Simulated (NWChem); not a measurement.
AlH4OCl; SMILES of its parts O.[AlH2][Cl]

```xyz
7

Al     0.8383    -0.5079    -0.0063
H      1.5746    -0.8608    -1.3631
H      1.3565    -0.9988     1.4174
Cl    -0.2315     1.3775    -0.0027
O     -0.9035    -1.5125    -0.0677
H     -1.5695    -0.8031    -0.0957
H     -1.0957    -2.0516     0.7121
```
Atoms are numbered in this order, from 1.

Program: NWChem. Pople sets run with spherical d functions. Structure relaxed at the PBE0/def2-SVP level. Vertical excitations in the gas phase.

Task: Estimate the computed values for CAM-B3LYP/6-31G*, full TDDFT. Quantities: lowest excitation, singlet (eV); oscillator strength of that lowest state; lowest state with f > 0.02, singlet (eV); orbital gap (eV).

Result: 
```yaml
lowest excitation, singlet (eV): 6.56
oscillator_strength_of_that_lowest_state: 0.002
lowest state with f > 0.02, singlet (eV): 7.83
orbital gap (eV): 9.80
```
